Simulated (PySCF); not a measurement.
HGa, singlet, geometry from GFN2-xTB (such geometries of metal compounds can be far from the true shape).

Here is a job for PySCF.
```python
from pyscf import gto, scf, dft

mol = gto.Mole()
mol.atom = '''
    Ga   -0.00000000   -0.00000000   -0.05952365
    H     0.00000000    0.00000000    1.84523317
'''
mol.basis = 'def2-sv(p)'
mol.verbose = 5
mol.build()

mf = dft.RKS(mol)
mf.xc = 'r2scan'
mf = mf.density_fit(auxbasis='def2-universal-jkfit')
mf.kernel()
```

Question: What does this run give for the nuclear repulsion energy, number of basis functions, Mulliken (on the basis functions themselves) charges in atom order?

Answer: 
```
Item                                                                             Value
------------------------------------------------------------------  ------------------
nuclear repulsion energy                                                     8.6124 Eh
number of basis functions                                                           34
Mulliken (on the basis functions themselves) charges in atom order  Ga1 0.20, H2 -0.20
```
